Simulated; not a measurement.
The numbers below are computed, except where a source is named.
Cl4+, configuration [Ne] 3s2 3p0.75 3d0.25 (fractional occupations, a model configuration). Code: a radial shooting solver on a logarithmic mesh with Libxc functionals. Model: non-relativistic Kohn-Sham, exchange-only r2SCAN, spin-polarised, spherical densities, point nucleus; open shells are filled with parallel spins first; meta-GGA in the generalised Kohn-Sham scheme.

Normalised radial functions P(r) = r R(r), r in bohr:

```
   r/bohr * 2p down (the largest magnitude, 1.52, reaches the edge; | marks zero)
 0.006853 *
 0.007726 *
 0.008711 *
 0.009822 |*
  0.01107 |*
  0.01249 |*
  0.01408 |*
  0.01587 |*
   0.0179 | *
  0.02018 | *
  0.02275 | *
  0.02565 |  *
  0.02892 |   *
  0.03261 |    *
  0.03677 |     *
  0.04146 |      *
  0.04674 |       *
   0.0527 |         *
  0.05942 |           *
    0.067 |              *
  0.07554 |                *
  0.08517 |                    *
  0.09603 |                       *
   0.1083 |                           *
   0.1221 |                               *
   0.1365 |                                   *
    0.154 |                                       *
   0.1736 |                                           *
   0.1957 |                                               *
   0.2207 |                                                  *
   0.2488 |                                                    *
   0.2805 |                                                      *
   0.3163 |                                                      *
   0.3566 |                                                     *
   0.4021 |                                                  *
   0.4533 |                                              *
   0.5111 |                                         *
   0.5763 |                                   *
   0.6498 |                             *
   0.7326 |                       *
    0.826 |                 *
   0.9314 |            *
     1.05 |       *
    1.184 |    *
    1.335 |  *
    1.505 | *
    1.697 |*
    1.913 *
    2.157 *
    2.432 *
    2.743 *
    3.092 *
    3.486 *
    3.931 *
    4.432 *
    4.997 *
    5.634 *
```

2p down: eigenvalue -257.88 eV, 0 radial nodes, <r> = 0.404 bohr, 90 % of the charge inside 0.669 bohr.

Run time: the calculation behind this took 0.11 s on one thread of Arm Neoverse V2. The host was shared, so the time is rough.
